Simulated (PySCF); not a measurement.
F6Si2, triplet, at the geometry of the source list (a higher spin typed on purpose: for a closed-shell molecule this is an excited state).

Input for PySCF:
```python
from pyscf import gto, scf, mp

mol = gto.Mole()
mol.atom = '''
    F     1.90460000   -0.27700000   -1.23620000
    Si    1.11560000   -0.06470000    0.11950000
    F     1.77810000    1.22330000    0.75800000
    F     1.60380000   -1.25280000    1.04440000
    Si   -1.11560000    0.06470000   -0.11950000
    F    -1.60380000    1.25280000   -1.04440000
    F    -1.77810000   -1.22330000   -0.75800000
    F    -1.90460000    0.27700000    1.23620000
'''
mol.basis = 'def2-svp'
mol.spin = 2
mol.verbose = 4
mol.build()

mf = scf.UHF(mol)
mf.kernel()

pt = mp.MP2(mf, frozen=16)
pt.kernel()
print('E(MP2) = %.10f' % pt.e_tot)
mf.analyze()
```

**Question.** What does this run give for the SCF-reference dipole moment, nuclear repulsion energy, MP2 correlation energy, total energy, SCF-reference HOMO energy, SCF-reference <S^2>?

**Answer.** 
```
Quantity                              Result
---------------------------  ---------------
SCF-reference dipole moment           0.00 D
nuclear repulsion energy         620.5729 Eh
MP2 correlation energy            -1.2772 Eh
total energy                 -2350.383691 Ry
SCF-reference HOMO energy           -7.41 eV
SCF-reference <S^2>                    2.005
```

These values belong to the state on which the SCF converged, which isn't shown to be the lowest.

**Question.** Roughly what does it cost on one core?

**Answer.** about 12 core-seconds (a rough figure).
